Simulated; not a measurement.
Q: Charge is removed step by step from the 3p (averaged over the sub-levels emptied) level of the astatine ion At3+, starting from [Hg] 6p2. Level of theory: Dirac Kohn-Sham, LDA (Slater exchange, Perdew-Wang correlation), spin-unpolarised, spherical densities, point nucleus; open shells are shared between the two j in proportion to 2j + 1 (a radial shooting solver on a logarithmic mesh with Libxc functionals). At the starting occupation the eigenvalue is -3567.6 eV. Estimate the energy to remove one whole electron from this level, the eigenvalue at the end, and how far E(n) bends from a straight line.

A: Delta-SCF 3607.1 eV; final eigenvalue -3647.0 eV; the deviation from the straight line is -9.932 eV at 0.5 electron removed, the largest on the grid computed. Slater's transition state (half an electron removed) gives 3607.0 eV. Integrating minus the eigenvalue over the occupation (Janak's theorem) gives 3607.1 eV. The mean slope of the eigenvalue, de/dn, is 79.5 eV per electron.

Run times: 11 timed runs behind this needed 0.17 to 0.18 s of wall time each (median 0.18 s), on one thread (processor not recorded).
